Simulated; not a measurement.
Reactions of CH$_{3}$AlFNS, SMILES `[F][Al]1[NH]C[S]1`.

Isolated molecules relaxed with PBE0-D4/def2-TZVP; ΔE leaves out vibrations. CBS: MP2 limit from def2 TZ/QZ plus the TZ coupled-cluster correction, frozen cores. This one scheme is used for every species, atoms too. DFT in def2-TZVPP. Open shells (•) are unrestricted, without spin–orbit coupling. Spin–orbit coupling would lower the free atoms: a little for Al, C, F, S. Each species was taken in one conformer, which may not be the lowest.

| reaction | B2PLYP (kJ/mol) | revPBE-D4 (kJ/mol) | LDA (SPW92) (kJ/mol) |
| --- | --- | --- | --- |
| `[F][Al]1[NH]C[S]1` → `F[CH]1[NH][Al]1[SH]` | 333 | 312 | 308 |
| `[F][Al]1[NH]C[S]1` + H₂ → `C1[NH][AlH][S]1` + H–F | 162 | 152 | 148 |
| `[F][Al]1[NH]C[S]1` → `N[C]1(F)[AlH][S]1` | 408 | 369 | 366 |
| `[F][Al]1[NH]C[S]1` → `N=[CH][Al]([F])[SH]` | 80 | 82 | 116 |
| `[F][Al]1[NH]C[S]1` → Al• + C• + F• + 3 H• + N• + S• | 3008 | 3036 | 3533 |
| `[F][Al]1[NH]C[S]1` → `F[C]1(S)[NH][AlH]1` | 473 | 439 | 433 |

Question: Give the CCSD(T)/CBS values in the same order. (Best estimate.)

Answer: Computed: 342, 157, 412, 85, 3055, 479 kJ/mol.

Largest T1 diagnostic: 0.018, for Al•.

Wall-clock times of runs on species here (2 to 8 atoms): revPBE-D4/def2-TZVPP single point (8 runs), 0.1 to 3.3 s each; PBE0-D4/def2-TZVP vibrational analysis (8 runs), 0.15 s to 3.2 min each. They ran on 2 to 4 threads of various AMD EPYC and Arm Neoverse processors (where recorded). Some hosts were shared, so the times are rough. The program was a development build.
